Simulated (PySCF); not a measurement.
A made-up structure of C$_{2}$H$_{3}$BS, singlet:

B1  (0.257, 0.025, 0.108)
C2  (-0.459, -0.687, 1.117)
C3  (-1.155, -1.870, 1.409)
S4  (-0.762, 0.927, -1.106)
H5  (1.035, -0.628, -0.431)
H6  (0.874, 0.794, 0.700)
H7  (0.269, 1.435, -1.804)
(Å)

It is relaxed with PBE-D4/def2-SVP and then PBE0-D4/def2-TZVP (PySCF 2.14 with density fitting (its default auxiliary sets; JK sets also for MP2 and CCSD(T))). Atoms count as bonded within 1.22 times the sum of their covalent radii (H–H: 0.88 Å). The end point is not checked to be a true minimum.

Does its bonding change? (A judgement: the text doesn't fix the answer.)

Computed: Yes. Formed: B1–C3, C2–H6; broken: B1–H6.

Where it ends: The first stage lowers the energy by 4.21 eV in 63 steps. It ends as C₂H₃BS ([SH][BH]1[C][CH]1):
```json
{"atom": "B1", "x (Å)": "-0.0982", "y (Å)": "0.0874", "z (Å)": "-0.1213"}
{"atom": "C2", "x (Å)": "0.5398", "y (Å)": "-1.1068", "z (Å)": "0.9305"}
{"atom": "C3", "x (Å)": "-0.5175", "y (Å)": "-1.4332", "z (Å)": "0.3393"}
{"atom": "S4", "x (Å)": "-1.3036", "y (Å)": "0.7082", "z (Å)": "-1.2830"}
{"atom": "H5", "x (Å)": "0.7957", "y (Å)": "0.8496", "z (Å)": "0.1305"}
{"atom": "H6", "x (Å)": "1.4367", "y (Å)": "-0.9773", "z (Å)": "1.5038"}
{"atom": "H7", "x (Å)": "-0.7542", "y (Å)": "1.9182", "z (Å)": "-1.4972"}
```

Labels in which every atom is bracketed show which atoms are joined, not bond orders.

For scale, one of the runs: PBE0-D4/def2-TZVP relaxation, 148 basis functions, launched by `OMP_NUM_THREADS=2 python run.py`. Hardware: 2 CPU threads of an AMD EPYC 9B14, shared host. Wall time 96 s; peak host memory 1.4 GiB.
